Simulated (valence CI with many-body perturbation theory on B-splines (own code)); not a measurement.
Basis-set convergence for Rf⁸³⁺

Calculated by valence CI with perturbative core correlation (CI+MBPT): three valence electrons over a frozen Dirac-Fock core [Ar], radial functions for each j: 7 s, 7 p, 8 d, 6 f, 4 g, 1 h, with the one-electron correlation potential Σ1, the two-electron term Σ2, the three-electron term Σ3, Breit, model QED; selected CI, second order for the rest, scaled by the run's own slope (own B-spline code, finite nucleus).

No measured spectrum was set against this ion. As an estimate, large intervals hold to a few tenths of a per cent, small ones and those within an open d or f shell to about a per cent. The list stops below the first excitations out of the core. Only levels of the ground parity were solved; by the run's estimate the other parity begins above the list, which can be wrong where configurations are misplaced.

The reference run has the lowest level (3d3/2^3) J=3/2 and an ionisation energy of 11965.7 eV. Its largest variational space holds 3976 state functions.

Levels are named by their leading jj configuration (3d3/2^4 stands for four electrons in 3d with j = 3/2), which in mixed levels can hold well under half, so a name can repeat and another be missing.

Changed runs:
A. basis 6 s, 6 p, 5 d, 5 f, 1 g
B. basis 5 s, 5 p, 4 d, 4 f

Excitation energies of the reference run in cm⁻¹, and shifts in cm⁻¹:

| Level | Reference | A | B |
| --- | --- | --- | --- |
| (3d3/2^2 3d5/2) J=5/2 | 2820500 | -244 | -470 |
| (3d3/2^2 3d5/2) J=3/2 | 2894290 | -170 | -195 |
| (3d3/2^2 3d5/2) J=9/2 | 2915630 | +103 | +297 |
| (3d3/2^2 3d5/2) J=7/2 | 2937840 | +53 | +174 |
| (3d3/2^2 3d5/2) J=1/2 | 2960140 | -20 | +135 |
| Ionisation energy (eV) | 11965.7 | -0.067 | -0.11 |

Cost: 3 timed runs behind this took 14 to 17 s of wall time each, on one thread of Arm Neoverse V1. The hosts were shared with other jobs, which can slow a run.
